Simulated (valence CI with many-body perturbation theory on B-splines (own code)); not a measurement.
**Level structure of Es93+**

Method: valence CI with perturbative core correlation (CI+MBPT): four valence electrons over a frozen Dirac-Fock core [He], a basis of 11 s, 11 p, 10 d, 8 f, 5 g, 2 h functions for each j, with the one-electron correlation potential Σ1, the two-electron term Σ2, the three-electron term Σ3, Breit, model QED; selected CI, second order for the rest, scaled by the run's own slope (own B-spline code, finite nucleus).

No measured spectrum was set against this ion. As an estimate, large intervals hold to a few tenths of a per cent, small ones and those within an open d or f shell to about a per cent. Among the levels kept, up to 990 cm⁻¹ of a level comes from second order outside the variational space, and about a tenth of that is noise between levels of different J, which matters for small intervals.

Levels 1 to 45 of 160, with energies above the lowest level, (2s^2 2p1/2^2) J=0. "Leading %" is the weight of the configuration and term that name the level; weights of strongly mixed levels are sums over their largest components and can fall short. In the jj column 3d3/2^4 stands for four electrons in 3d with j = 3/2. Lifetimes count E1, E2, E3, M1 and M2 decay at the calculated energies, and are blank where another channel may lead or the interval is too uncertain; long ones can be off by a factor of two.

| No. | Configuration | Term | J | E (× 10³ cm⁻¹) | Leading % | Lifetime | Second component | Leading jj |
| --- | --- | --- | --- | --- | --- | --- | --- | --- |
| 1 | 2s2.2p2 | 3P | 0 | 0.00 | 67 |  | 33 % 2s2.2p2 1S | 2s^2 2p1/2^2 (100 %) |
| 2 | 2s2.2p2 | 3P | 1 | 46555 | 100 | 937 fs |  | 2s^2 2p1/2 2p3/2 (100 %) |
| 3 | 2s2.2p2 | 1D | 2 | 46673 | 66 | 47.4 ps | 34 % 2s2.2p2 3P | 2s^2 2p1/2 2p3/2 (100 %) |
| 4 | 2s.2p3 | 3P° | 2 | 50593 | 50 | 13.5 ps | 24 % 2s.2p3 5S° | 2s 2p1/2^2 2p3/2 (100 %) |
| 5 | 2s.2p3 | 1P° | 1 | 51677 | 32 | 3.59 fs | 29 % 2s.2p3 3D° | 2s 2p1/2^2 2p3/2 (100 %) |
| 6 | 2s2.2p2 | 3P | 2 | 93775 | 66 | 285 fs | 34 % 2s2.2p2 1D | 2s^2 2p3/2^2 (99 %) |
| 7 | 2s2.2p2 | 1S | 0 | 94569 | 67 | 274 fs | 33 % 2s2.2p2 3P | 2s^2 2p3/2^2 (99 %) |
| 8 | 2s.2p3 | 5S° | 2 | 96893 | 51 | 14.4 fs | 46 % 2s.2p3 3D° | 2s 2p1/2 2p3/2^2 (100 %) |
| 9 | 2s.2p3 | 3D° | 3 | 97252 | 100 | 15.3 fs |  | 2s 2p1/2 2p3/2^2 (100 %) |
| 10 | 2s.2p3 | 3P° | 0 | 98191 | 100 | 4.67 fs |  | 2s 2p1/2 2p3/2^2 (100 %) |
| 11 | 2s.2p3 | 3S° | 1 | 98456 | 54 | 2.36 fs | 44 % 2s.2p3 3D° | 2s 2p1/2 2p3/2^2 (100 %) |
| 12 | 2s.2p3 | 1D° | 2 | 98473 | 74 | 2.39 fs | 21 % 2s.2p3 3D° | 2s 2p1/2 2p3/2^2 (100 %) |
| 13 | 2s.2p3 | 3P° | 1 | 98535 | 65 | 4.43 fs | 33 % 2s.2p3 1P° | 2s 2p1/2 2p3/2^2 (100 %) |
| 14 | 2p4 | 3P | 2 | 102740 | 67 | 2.44 fs | 33 % 2p4 1D | 2p1/2^2 2p3/2^2 (99 %) |
| 15 | 2p4 | 1S | 0 | 103550 | 66 | 2.34 fs | 34 % 2p4 3P | 2p1/2^2 2p3/2^2 (99 %) |
| 16 | 2s.2p3 | 3P° | 2 | 144870 | 50 | 4.78 fs | 21 % 2s.2p3 5S° | 2s 2p3/2^3 (100 %) |
| 17 | 2s.2p3 | 1P° | 1 | 145950 | 34 | 1.99 fs | 27 % 2s.2p3 3D° | 2s 2p3/2^3 (100 %) |
| 18 | 2p4 | 3P | 1 | 149660 | 100 | 1.59 fs |  | 2p1/2 2p3/2^3 (100 %) |
| 19 | 2p4 | 1D | 2 | 149780 | 67 | 1.61 fs | 33 % 2p4 3P | 2p1/2 2p3/2^3 (100 %) |
| 20 | 2s2.2p.3s | 3P° | 0 | 173210 | 100 | 898 as |  | 2s^2 2p1/2 3s (100 %) |
| 21 | 2s2.2p.3s | 3P° | 1 | 173240 | 67 | 777 as | 33 % 2s2.2p.3s 1P° | 2s^2 2p1/2 3s (100 %) |
| 22 | 2s2.2p.3p | 3D | 1 | 174330 | 74 | 54.1 fs | 22 % 2s2.2p.3p 1P | 2s^2 2p1/2 3p1/2 (100 %) |
| 23 | 2s2.2p.3p | 3P | 0 | 175040 | 66 | 31.1 fs | 33 % 2s2.2p.3p 1S | 2s^2 2p1/2 3p1/2 (99 %) |
| 24 | 2s.2p2.3s | 5P | 1 | 177010 | 39 | 898 as | 33 % 2s.2p2.3s 3S | 2s 2p1/2^2 3s (100 %) |
| 25 | 2s.2p2.3s | 3P | 0 | 177540 | 67 | 943 as | 32 % 2s.2p2.3s 1S | 2s 2p1/2^2 3s (99 %) |
| 26 | 2s.2p2.3p | 3P° | 1 | 178260 | 33 | 495 as | 19 % 2s.2p2.3p 5D° | 2s 2p1/2^2 3p1/2 (100 %) |
| 27 | 2s.2p2.3p | 3P° | 0 | 178290 | 54 | 44.1 fs | 38 % 2s.2p2.3p 5D° | 2s 2p1/2^2 3p1/2 (100 %) |
| 28 | 2s2.2p.3p | 3D | 2 | 188390 | 51 | 19.0 fs | 33 % 2s2.2p.3p 1D | 2s^2 2p1/2 3p3/2 (100 %) |
| 29 | 2s2.2p.3p | 3P | 1 | 188410 | 50 | 22.3 fs | 30 % 2s2.2p.3p 3S | 2s^2 2p1/2 3p3/2 (100 %) |
| 30 | 2s2.2p.3d | 3F° | 2 | 189140 | 75 | 1.11 fs | 20 % 2s2.2p.3d 1D° | 2s^2 2p1/2 3d3/2 (100 %) |
| 31 | 2s2.2p.3d | 3D° | 1 | 189370 | 50 | 123 as | 33 % 2s2.2p.3d 1P° | 2s^2 2p1/2 3d3/2 (100 %) |
| 32 | 2s.2p2.3p | 3P° | 2 | 192150 | 27 | 1.11 fs | 14 % 2s.2p2.3p 5P° | 2s 2p1/2^2 3p3/2 (83 %) |
| 33 | 2s.2p2.3p | 3D° | 1 | 192300 | 29 | 752 as | 22 % 2s.2p2.3p 1P° | 2s 2p1/2^2 3p3/2 (100 %) |
| 34 | 2s2.2p.3d | 3F° | 3 | 192450 | 45 | 196 as | 33 % 2s2.2p.3d 1F° | 2s^2 2p1/2 3d5/2 (100 %) |
| 35 | 2s2.2p.3d | 3P° | 2 | 192490 | 40 | 231 as | 29 % 2s2.2p.3d 3D° | 2s^2 2p1/2 3d5/2 (83 %) |
| 36 | 2s.2p2.3d | 3D | 1 | 192970 | 49 | 1.17 fs | 32 % 2s.2p2.3d 5F | 2s 2p1/2^2 3d3/2 (100 %) |
| 37 | 2s.2p2.3d | 3D | 2 | 193010 | 30 | 1.03 fs | 16 % 2s.2p2.3d 3F | 2s 2p1/2^2 3d3/2 (100 %) |
| 38 | 2s.2p2.3d | 3D | 3 | 196170 | 40 | 196 as | 16 % 2s.2p2.3d 5D | 2s 2p1/2^2 3d5/2 (100 %) |
| 39 | 2s.2p2.3d | 3D | 2 | 196350 | 27 | 195 as | 23 % 2s.2p2.3d 3F | 2s 2p1/2^2 3d5/2 (100 %) |
| 40 | 2p4 | 3P | 0 | 197370 | 66 | 1.19 fs | 34 % 2p4 1S | 2p3/2^4 (100 %) |
| 41 | 2s2.2p.3s | 3P° | 2 | 220670 | 99 | 1.24 fs |  | 2s^2 2p3/2 3s (99 %) |
| 42 | 2s2.2p.3s | 1P° | 1 | 220780 | 66 | 642 as | 33 % 2s2.2p.3s 3P° | 2s^2 2p3/2 3s (99 %) |
| 43 | 2s2.2p.3p | 3D | 2 | 222070 | 48 | 27.1 fs | 33 % 2s2.2p.3p 1D | 2s^2 2p3/2 3p1/2 (98 %) |
| 44 | 2s2.2p.3p | 3P | 1 | 222070 | 50 | 25.2 fs | 28 % 2s2.2p.3p 3S | 2s^2 2p3/2 3p1/2 (98 %) |
| 45 | 2s.2p2.3s | 5P | 2 | 223370 | 83 | 1.48 fs | 8 % 2s.2p2.3s 3P | 2s 2p1/2 2p3/2 3s (99 %) |

The ionisation energy to 2s2.2p 2P°_1/2 of the next ion comes out as 37441 eV (NIST: 37400 ± 400 eV (theoretical)). All 160 levels together are meant to be complete up to 254310 × 10³ cm⁻¹.

Timing: the calculation behind this needed 1.7 min of wall time on one thread of Arm Neoverse V1. The host was shared with other jobs.
